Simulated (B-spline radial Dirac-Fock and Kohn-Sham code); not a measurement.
Ds⁶⁹⁺: scattering cross sections and density moments

System: darmstadtium as Ds⁶⁹⁺, configuration [Kr] 4d5 (predicted ground configuration).

Input of the calculation (task.json; shells as n, l, electrons):

```json
{"items": [{
  "Z": 110,
  "q": 69,
  "cfg": [[1, 0, 2], [2, 0, 2], [2, 1, 6], [3, 0, 2], [3, 1, 6], [3, 2, 10], [4, 0, 2], [4, 1, 6], [4, 2, 5]],
  "A": 282,
  "rrms": 6.0522,
  "do": ["scatter"],
  "s": [0.0, 0.05, 0.06, 0.08, 0.1, 0.13, 0.16, 0.21, 0.26, 0.33, 0.42, 0.53, 0.68, 0.86, 1.08, 1.37, 1.74, 2.2, 2.79, 3.53, 4.48, 5.67, 7.18],
  "pz": [0, 0.1, 0.2, 0.3, 0.4, 0.5, 0.6, 0.8, 1.0, 1.2, 1.4, 1.6, 1.8, 2.0, 2.5, 3.0, 4.0, 5.0, 7.0, 10.0, 15.0, 20.0, 30.0, 40.0, 60.0, 100.0],
  "hv_scatter": [2000, 5000, 8047.8, 20000, 100000, 200000, 500000, 1000000]
}]}
```

Run with: `python xray_run.py task.json out`

The computed values come from a radial B-spline solver: relativistic Hartree-Fock (Dirac-Fock) wave functions, averaged over the configuration.

* Sum of ⟨r⟩: 5.426 bohr
* Sum of ⟨r²⟩: 1.110 bohr²
* Sum of ⟨1/r⟩: 963.55 per bohr
* Langevin diamagnetic susceptibility: -0.879 × 10⁻⁶ cm³/mol
* Lamb shielding (α²/3)Σ⟨1/r⟩: 17100 ppm

Coherent scattering is the Thomson cross section weighted by f₀², without anomalous dispersion; incoherent scattering is Klein-Nishina weighted by S. The Lamb formula is the non-relativistic shielding expression. Electron correlation is left out. A dash stands where the photon energy is too low for the impulse approximation behind that column.

```
hν (keV)  coherent (b)  incoherent (b)  incoherent per electron (b)
       2          1113               –                            –
       5          1083               –                            –
  8.0478          1031               –                            –
      20         734.8               –                            –
     100         114.3           12.36                        0.301
     200         38.22           13.08                        0.319
     500         7.750           10.85                        0.265
    1000         2.161           8.330                        0.203
```

Incoherent scattering overtakes coherent scattering between 200 and 500 keV.
